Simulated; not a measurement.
Rf III, configuration [Rn] 5f14 7s2. Method: scalar-relativistic Kohn-Sham, BLYP, spin-polarised, spherical densities, point nucleus; computed with a radial shooting solver on a logarithmic mesh with Libxc functionals.

Normalised radial functions P(r) = r R(r), r in bohr:

| r | 5f |
|---|---|
| 0.001229 | 0.0000 |
| 0.001954 | 0.0000 |
| 0.003133 | 0.0000 |
| 0.004983 | 0.0000 |
| 0.007988 | 0.0001 |
| 0.0127 | 0.0007 |
| 0.02037 | 0.0038 |
| 0.03239 | 0.0174 |
| 0.05193 | 0.0698 |
| 0.0826 | 0.2181 |
| 0.1324 | 0.4866 |
| 0.2106 | 0.5944 |
| 0.3376 | 0.0341 |
| 0.537 | -0.8820 |
| 0.8609 | -1.0833 |
| 1.369 | -0.6133 |
| 2.195 | -0.1890 |
| 3.491 | -0.0291 |
| 5.597 | -0.0013 |
| 8.901 | 0.0000 |

5f: eigenvalue -35.952 eV, 1 radial node at r = 0.344 bohr, <r> = 0.937 bohr, 90 % of the charge inside 1.47 bohr.

Time and hardware: the calculation behind this needed 0.42 s on one thread (processor not recorded).
